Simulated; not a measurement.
One start relaxed at several levels (unnamed code in def2-SVP; PBE unrestricted, r2SCAN unrestricted, PBE0 unrestricted): hexachlorodisiloxane, multiplicity 1.

```xyz
9

Cl     2.2500     0.1958    -1.8012
Si     1.5614     0.3810     0.1190
Cl     2.5945    -0.6782     1.3723
Cl     1.3793     2.2716     0.6379
O      0.0751    -0.2493     0.1217
Si    -1.5477    -0.4302    -0.0378
Cl    -1.9754     0.3362    -1.8617
Cl    -2.4235     0.5784     1.4026
Cl    -1.9136    -2.4053     0.0472
```
Charge 0, spin multiplicity 1.

Bonds are judged by distance (1.2 times the sum of covalent radii, 1.32 for bridging hydrogen, 1.5 where pieces are held stiffly; atoms across a flat four-ring of two O, N, S or halogen bridges, and doubly bridged s-block atoms, are not joined).

| level | first stationary point | lowering from it (kcal/mol) | final structure | point group | Cl–Si bonds (Å) | O–Si bonds (Å) | lowest mode (cm⁻¹) | rough cost (core-s, shared machine) |
|---|---|---|---|---|---|---|---|---|
| PBE | very flat minimum (lowest mode 8 cm⁻¹; its symmetry is not resolved) | 0.0 | same bonds | C1 | 2.048 to 2.053 | 1.653 | 8 | 600 |
| r2SCAN | very flat minimum (lowest mode 11 cm⁻¹; its symmetry is not resolved) | 0.0 | same bonds | C1 | 2.035 to 2.041 | 1.639 | 11 | 2000 |
| PBE0 | very flat minimum (lowest mode 6 cm⁻¹; its symmetry is not resolved) | 0.0 | same bonds | C1 | ___ | ___ | 6 | 1000 |

Estimate the withheld PBE0 entries.


- PBE0, Cl–Si bonds (Å): 2.031 to 2.036
- PBE0, O–Si bonds (Å): 1.634

No other multiplicity that converged ends lower. At the end point <S²> = 0.00.
